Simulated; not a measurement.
Reactions of C$_{2}$H$_{3}$AlO$_{2}$ (`C#[C][Al]([OH])[OH]`).

Calculated with an electronic-structure code (gas phase, PBE0-D4/def2-TZVP geometries, no zero-point term in ΔE). CBS: MP2 limit from def2 TZ/QZ plus the TZ coupled-cluster correction, frozen cores. This one scheme is used for every species. DFT in def2-TZVPP. Elements past krypton have def2 core potentials. For Sn outer-core shells are correlated without core-valence functions, which leaves a few kJ/mol of doubt a bond. One conformer a species, not always the lowest.

```csv
reaction,PBE0-D4 (kcal/mol),CCSD/CBS(def2) (kcal/mol),B2PLYP (kcal/mol),r2SCAN-D4 (kcal/mol)
`C#[C][Al]([OH])[OH]` + `CNCN` → `C#CN(C)CN` + `[OH][AlH][OH]`,19.8,24.7,22.6,21.3
`C#[C][Al]([OH])[OH]` + H₂O → `[OH][Al]([OH])[OH]` + acetylene,-15.6,-17.0,-17.7,-16.9
`C#[C][Al]([OH])[OH]` + CH₃NH₂ → `C[NH][Al]([OH])[OH]` + acetylene,-3.9,-5.0,-4.3,-4.1
`C#[C][Al]([OH])[OH]` + `[NH2][SnH2][OH]` → `C#C[O][SnH2][NH2]` + `[OH][AlH][OH]`,23.9,30.0,27.0,25.2
`C#[C][Al]([OH])[OH]` + CH₃NH₂ → `N[CH2][Al]([OH])[OH]` + acetylene,19.4,20.3,20.9,20.4
```

(1) Give the CCSD(T)/CBS values in the same order. (Estimate.)

Largest T1 diagnostic: 0.014, for `C#C[O][SnH2][NH2]`.

## Answers

(1) The program gave: 24.2, -16.5, -4.8, 29.6, 20.0 kcal/mol.

Wall-clock times of runs on species here (3 to 14 atoms): PBE0-D4/def2-TZVPP single point (12 runs), 0.2 to 4 s each; CCSD(T)/def2-TZVPP single point (12 runs), 0.3 s to 16 min each. They ran on 2 to 4 threads of various Arm Neoverse and Intel Xeon processors (where recorded). Some hosts were shared with other jobs. The program was a development build.
